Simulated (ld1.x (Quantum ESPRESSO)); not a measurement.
Scattering properties, TM potential for Ac

```json
{
  "Element": "Ac (Z = 89)",
  "Generator": "ld1.x (Quantum ESPRESSO) 7.5",
  "Type": "norm-conserving Troullier–Martins (Kleinman–Bylander form)",
  "Functional": "revPBE",
  "Relativity": "scalar-relativistic",
  "Frozen core": "[Rn]",
  "Valence charge": "3",
  "Reference configuration": "6d1 7s1.75 7p0.25",
  "Partial waves": "7p (bound): rc 3.95 bohr; 6d (bound): rc 2.98 bohr; 5f channel at 0.2 Ry: rc 3.75 bohr; 7s (bound): rc 3.95 bohr",
  "Local potential": "the s channel",
  "Core correction": "a·sin(br)/r model core inside 1.80 bohr"
}
```

The phase is arctan(r·u′/u) with u = r·R(r), unwrapped; energies in Ry, scanned from -2 to 5 Ry. A pole is an energy at which the radial function vanishes at the test radius. The pseudo phase is shifted by a multiple of π to meet the all-electron one at the reference energy, and phase errors are pseudo minus all-electron; the curves can meet again beyond the range given. Levels narrower than the energy grid can be missing from the lists of poles.

```csv
channel,radius (bohr),reference energy (Ry),"poles, all-electron","poles, pseudo",unbroken range about the reference energy with phases within 0.05 rad,phase error 1 Ry above the reference energy (rad)
s,4.29,-0.30,"0.45, 3.99","0.41, 2.59",below 1.0,-0.024
p,4.29,-0.10,"-1.48, 1.31","0.94, 4.97",-1.3 to 0.1,-0.083
d,4.29,-0.18,"0.11, 2.75","0.11, 3.29",below 0.8,+0.064
f,4.29,0.20,"0.04, 1.89","0.05, 2.15",0.0 to 0.6,+0.101
```

Phases in the s channel:

```
E (Ry)  all-electron  pseudo
 -2.00         1.377   1.376
 -1.52         1.333   1.331
 -1.04         1.235   1.232
 -0.56         0.793   0.788
 -0.08        -1.241  -1.244
  0.40        -1.556  -1.567
  0.88        -1.674  -1.713
  1.36        -1.812  -2.088
  1.84        -2.336  -4.381
  2.32        -4.240  -4.652
  2.80        -4.550  -4.754
  3.28        -4.643  -4.886
  3.76        -4.693  -6.305
  4.24        -4.731  -7.683
  4.72        -4.769  -7.798
```

The run behind this took 2.1 s of wall time on one thread (processor not recorded).
